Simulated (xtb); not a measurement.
The xtb input:
```
$ xtb mol.xyz --gfn 2 --uhf 1 --opt vtight --json

# file mol.xyz
3

B      1.13740424    -0.04919200     0.00302027
N     -0.09634002    -0.02117381    -0.02276401
H     -1.09169281     0.06572007    -0.04414865
```

### Question
What does this run give for the dipole moment, total energy at the end of the optimisation?

### Answer

| Quantity | Result |
|---|---|
| dipole moment | 0.47 D |
| total energy at the end of the optimisation | -4.5639 Eh |
